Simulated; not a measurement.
Q: Charge is removed step by step from the 2p3/2 level of Ar, starting from [He] 2s2 2p(1/2: 2, 3/2: 4) 3s2 3p6. Code: a radial shooting solver on a logarithmic mesh with Libxc functionals. Model: Dirac Kohn-Sham, BLYP, spin-unpolarised, spherical densities, finite nucleus; Fermi nuclear charge, rms radius 3.4274 fm. At the starting occupation the eigenvalue is -229.24 eV. Estimate the energy to remove one whole electron from this level, the eigenvalue at the end, and how far E(n) bends from a straight line.

A: Delta-SCF 249.15 eV; final eigenvalue -269.80 eV; the deviation from the straight line is -5.073 eV at 0.5 electron removed, the largest on the grid computed. Slater's transition state (half an electron removed) gives 248.97 eV. Integrating minus the eigenvalue over the occupation (Janak's theorem) gives 249.15 eV. The mean slope of the eigenvalue, de/dn, is 40.6 eV per electron.

Cost: 11 timed runs behind this took 0.06 to 0.07 s of wall time each (median 0.07 s), on one thread (processor not recorded).
